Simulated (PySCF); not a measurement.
**Two-component Hartree-Fock for Cf⁵⁶⁺ (californium, charge +56)**

Start: [Kr] 4d6; 4d3/2 filled at m_j = -3/2, -1/2, +1/2, +3/2; 4d5/2 filled at m_j = +3/2, +5/2. Calculated with PySCF 2.14 in an uncontracted even-tempered set (16 s from 9.2 bohr⁻², ratio 2.8; 14 p from 12 bohr⁻², ratio 2.8; 9 d from 12 bohr⁻², ratio 2.8; 3 f from 48 bohr⁻², ratio 3): generalised Hartree-Fock with the X2C-1e Hamiltonian and a Gaussian nucleus; one run each with spin-orbit coupling (SO) switched off, then screened by Boettger's factors.

```
spinor shell  electrons  ε, spin-free (eV)  ε, screened SO (eV)  weight of nominal j (screened SO)  rms radius, screened SO (bohr)
       1s1/2          2          -138900.1            -138775.6                              1.000                          0.0138
       2s1/2          2           -29264.8             -29222.2                              1.000                          0.0561
       2p1/2          2           -24393.3             -28328.0                              1.000                          0.0467
       2p3/2          4           -24393.3             -23059.0                              1.000                          0.0570
       3s1/2          2            -9805.8              -9789.8                              1.000                           0.142
       3p1/2          2            -8443.3              -9388.5                              1.000                           0.135
       3d3/2          4            -7362.1              -7509.6                              1.000                           0.133
       3d5/2          6            -7362.1              -7251.1                              1.000                           0.138
       4s1/2          2            -4449.0              -4442.8                              1.000                           0.296
       4p1/2          2            -3953.7              -4273.9                              1.000                           0.291
       4p3/2          4            -3953.7              -3837.1                              1.000                           0.325
       4d3/2          4            -3544.5              -3586.9                              0.998                           0.307
       4d5/2          2            -3544.5              -3504.4                              0.998                           0.315
```

Task: Where does 3p3/2 lie, and what is the 3p spin-orbit splitting (screened SO)?

Result: At -8107.2 eV, 1281.3 eV above 3p1/2.

```tsv
quantity	spin-free	screened SO
E (hartree)	-30510.58341	-30648.15010
M_J	4	4
⟨J²⟩	20.000	20.002
⟨L²⟩	6.000	13.969
⟨S²⟩	6.000	2.904
```

Each row is a mean over spinors that exchange with the open shell spreads, by up to 28.790 eV (4p3/2).

Breit and QED terms are absent; they matter most for the inner s and p1/2 levels.

Densities and radii are taken from the X2C orbitals without a picture-change correction, which distorts them close to the nucleus.

Without spin-orbit coupling the j labels of p, d and f shells carry no meaning; the spin-free column gives the mean over the occupied spinors of each nl shell.

Timing: of two timed runs behind this, the shorter took 11 s of wall time and the longer 26 s, on one thread of Arm Neoverse N1. The hosts were shared, so the times are rough. Work shared with other runs, such as the integrals, isn't counted.
